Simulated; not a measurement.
The numbers below are computed, except where a source is named.
Fr2+, 85 electrons, occupied as [Hg] 6p4 5f1 (not the ground configuration).

Code: a radial shooting solver on a logarithmic mesh with Libxc functionals. Model: Dirac Kohn-Sham, BP86, spin-unpolarised, spherical densities, finite nucleus; open shells are shared between the two j in proportion to 2j + 1; Fermi nuclear charge, rms radius 5.6951 fm.

Energy parts (eV):
part                       energy
total                  -661760.27
kinetic                 787807.04
electron-nucleus      -1687161.93
Hartree                 249428.42
exchange-correlation    -11833.80

Orbitals (lengths in bohr, moments of r in powers of bohr; r(max) is where P^2 peaks; r(90%) holds 90 % of the orbital's charge):
orbital      occ.  eigenvalue (eV)    r(max)  r(90%)
1s1/2           2        -101129.8  0.008954  0.0273
2s1/2           2        -18497.77   0.05277  0.0969
2p1/2           2        -17817.32   0.03815  0.0843
2p3/2           4        -14907.55   0.04646  0.0969
3s1/2           2        -4575.388    0.1486   0.236
3p1/2           2        -4263.653    0.1380   0.227
3p3/2           4        -3603.458    0.1546   0.251
3d3/2           4        -3094.771    0.1195   0.226
3d5/2           6        -2957.190    0.1239   0.233
4s1/2           2        -1119.958    0.3322   0.502
4p1/2           2        -981.4774    0.3287   0.507
4p3/2           4        -814.4742    0.3617   0.557
4d3/2           4        -589.7562    0.3509   0.572
4d5/2           6        -558.6807    0.3606   0.587
4f5/2           6        -264.9954    0.3121   0.618
4f7/2           8        -257.3735    0.3165   0.626
5s1/2           2        -238.0253    0.7050    1.06
5p1/2           2        -187.0895    0.7310    1.13
5p3/2           4        -151.2693    0.8041    1.25
5d3/2           4         -77.5844    0.8930    1.49
5d5/2           6         -72.6035    0.9190    1.54
5f5/2    0.428571          -7.9859     1.675    4.59
5f7/2    0.571429          -7.8029     1.743    4.73
6s1/2           2         -44.8513     1.571    2.47
6p1/2     1.33333         -31.6565     1.751    2.85
6p3/2     2.66667         -26.5287     1.957    3.18

The highest occupied level is 5f7/2 at -7.803 eV. The density falls to 0.001 e/bohr^3 at r = 4.17 bohr. Summed over all electrons, <r^2> = 61.01 bohr^2, which gives a Langevin (diamagnetic) susceptibility term of -48.3 x 10^-6 cm^3/mol.

Timing: the calculation behind this took 0.15 s (wall time) on one thread (processor not recorded).
